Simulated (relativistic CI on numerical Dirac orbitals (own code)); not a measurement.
**What each ingredient does to the levels of Fl⁴⁴⁺**

Base calculation: Dirac-Coulomb-Breit CI, separate exchange-only KLI orbitals for each configuration, QED by a radiative potential, unscaled Slater integrals.

Configuration list (outside the closed core [Kr] 4d10 4f14): 5s2 5p6 5d2, 5s2 5p6 5d 5f, 5s2 5p5 5d3, 5s2 5p6 5d 5g, 5s2 5p6 5d 6s, 5s2 5p5 5d2 5f, 5s 5p6 5d3, 5s2 5p6 5f 6s, 5s2 5p5 5d2 5g, 5s2 5p6 5d 6p, 5s 5p6 5d2 5f, 5s2 5p6 5f 5g, 5s2 5p6 5f2, 5s2 5p5 5f3, 5s2 5p6 6s2, 5s2 5p5 5f 6s2. Double excitations out of closed p, d and f shells are left out; levels of such configurations are missing from the list, as are those of other unlisted configurations, and high levels can miss mixing partners. These lack a partner that the ground configuration has and come out too high: 5s2 5p5 5d2 5g, 5s 5p6 5d2 5f.

Variants: (1) P86 correlation estimate; (2) QED terms removed; (3) one mean potential for all configurations. Shifts of the energy above 5s2 5p6 5d2 3F_2, in cm⁻¹, for the lowest level and the first level of each name with at least 55 % of one term (blank where a level changes its place among those of its configuration and J or its character, or is not in the variant):

| Level | Base | Δ(1) | Δ(2) | Δ(3) |
| --- | --- | --- | --- | --- |
| 5s2 5p6 5d2 3F_2 | 0 | 0 | 0 | 0 |
| 5s2 5p6 5d2 3P_0 | 64225 | 0 | -4 | -4 |
| 5s2 5p6 5d2 3F_3 | 360860 | 0 | -624 | -39 |
| 5s2 5p6 5d2 3P_1 | 398672 | 0 | -621 | -37 |
| 5s2 5p6 5d2 1G_4 | 400532 | +3 | -625 | -38 |
| 5s2 5p6 5d2 3F_4 | 744271 | +2 | -1247 | -76 |
| 5s2 5p6 5d2 1S_0 | 835293 | -1 | -1252 | -76 |
| 5s2 5p6 5d 5f 3H°_4 | 2118750 | +1313 | +411 | -1569 |
| 5s2 5p5 5d3 3P°_1 | 2150963 | +1261 | +3423 | -1961 |
| 5s2 5p5 5d3 3I°_7 | 2157322 | +1264 | +3434 | -1962 |

At this charge energies of transitions that change n are usually good to better than 1 %, and those within a shell (Δn = 0) to a few per cent.

Ionisation energy from the two ground configurations alone: base 1710.32 eV; P86 correlation estimate 1712.2 eV.

LS names give the leading component of a level, which can be under half, so a name can repeat, a term be missing and a line seem to break the LS rules.

Timing: 4 timed runs behind this took 1.7 to 2.9 s of wall time each, on one thread of Arm Neoverse N1. The hosts were shared with other jobs, which can slow a run.
